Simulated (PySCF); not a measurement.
# Excited states of Po(4+) (polonium, charge +4)

Ground state [Xe] 4f14 5d10 6s2, ¹S. Calculation: PySCF 2.14, in aug-cc-pwCVTZ-PP with one added diffuse shell each of d, f type with ECP60MDF (8s7p7d5f1g, 108 functions); a scalar-relativistic core potential. Vertical excitation energies in eV without spin-orbit coupling; excited terms of each kind are numbered among those the solver found. Frozen: nothing.

```tsv
term	leading excitation	EOM-EE-CCSD
1 3P°	6s → p	12.969
1 1P°	6s → p	16.293
1 1D	6s → d	28.852
1 3D	6s → d	29.501
1 3S	6s → s	30.482
1 1S	6s → s	31.093
1 3F°	6s → f	32.896
1 1F°	6s → f	33.859
2 3P°	6s → p	35.667
2 1P°	6s → p	35.709
2 3D	6s → d	41.763
2 1D	6s → d	41.960
```

Doubly excited terms such as np² are absent. The solver can miss terms.

Timing: the PySCF run behind this took 19 min on one thread of Arm Neoverse V1. The host was shared with other jobs.
